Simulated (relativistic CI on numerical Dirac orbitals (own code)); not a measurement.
Radial Dirac CI calculation of Md IV.

Command:

```sh
python run_levels.py task.json out
```

Input:

```
atom Md  Z=101  charge=3  electrons=98
nucleus A=258  rms_radius_fm=5.8921
hamiltonian dirac-coulomb  breit=on  qed=on  c_scale=1
orbitals kli  potential=per-configuration
slater_scale 1
correlation none
mixing on
grid step=0.0125 r_max=80.9
scf mixing=0.4 start=green max_iterations=150 tolerance=2e-08 node_fill=0.05
configurations
  [Rn] 5f12
  [Rn] 5f11 7s
end
```

Output:

```
SCF 1: [Rn] 5f12
 iter      energy (Ha)   residual   last orbital (Ha)
    1    -35711.477888   3.67e+00     -4.28711
    2    -35784.985352   1.30e+00     -2.58989
    3    -35790.455029   4.48e-01     -2.19026
    4    -35791.229570   1.77e-01     -2.21698
    5    -35791.367102   3.48e-02     -2.13895
    6    -35791.366951   1.09e-02     -2.12074
    7    -35791.370728   2.05e-03     -2.12661
    8    -35791.370306   9.98e-05     -2.12685
    9    -35791.370349   1.87e-04     -2.12691
   10    -35791.370308   3.52e-06     -2.12683
   11    -35791.370307   1.10e-06     -2.12683
   12    -35791.370306   6.90e-08     -2.12683
   13    -35791.370306   2.74e-09     -2.12683
SCF 2: [Rn] 5f11 7s
 iter      energy (Ha)   residual   last orbital (Ha)
    1    -35715.938984   3.57e+00     -1.83376
    2    -35784.445465   1.31e+00     -1.27934
    3    -35790.136098   4.33e-01     -1.12512
    4    -35790.807951   2.38e-01     -1.11627
    5    -35790.959160   7.17e-02     -1.09425
    6    -35790.957258   1.99e-02     -1.08198
    7    -35790.963076   3.44e-04     -1.08434
    8    -35790.963727   2.18e-03     -1.08455
    9    -35790.963241   2.75e-05     -1.08422
   10    -35790.963246   6.34e-06     -1.08422
   11    -35790.963247   2.56e-07     -1.08422
   12    -35790.963247   3.96e-07     -1.08422
   13    -35790.963247   1.81e-09     -1.08422
orbital energies (Ha): 5p3/2 -11.2396  5d3/2 -6.9312  5d5/2 -6.3791  6s -3.6416  6p1/2 -2.7417  6p3/2 -2.1268  5f5/2 -1.6460  5f7/2 -1.5641
configuration averages (Ha): Dirac-Coulomb, Breit, QED
  5f12                        -35791.370306   53.193611   38.140591
  5f11 7s                     -35790.963247   53.199039   38.143256
levels: no., configuration, term, J, E (cm-1), weight
   1 5f12                   3H   6                0.0  0.98
   2 5f12                   3F   4             4426.6  0.60
   3 5f12                   3H   5            15212.1  1.00
   4 5f12                   3F   2            16446.9  0.45
   5 5f12                   3H   4            19687.6  0.38
   6 5f12                   3F   3            20984.0  1.00
   7 5f12                   3P   2            33257.7  0.53
   8 5f12                   3H   4            34274.4  0.57
   9 5f12                   3P   0            36687.8  0.83
  10 5f12                   1I   6            38494.3  0.98
  11 5f12                   3P   1            42029.1  1.00
  12 5f12                   1D   2            49063.0  0.48
  13 5f11 7s                5I*  8            67746.7  0.91
  14 5f11 7s                3I*  7            69807.1  0.66
lowest total energy -35700.140194 Ha
end: converged
```

With so few configurations and no correlation, terms lie too far apart (by 10 to 50 % or more near neutrality), their order can be wrong, and levels of other configurations are missing. Levels that differ in their count of f electrons can be misplaced by tens of thousands of cm⁻¹.
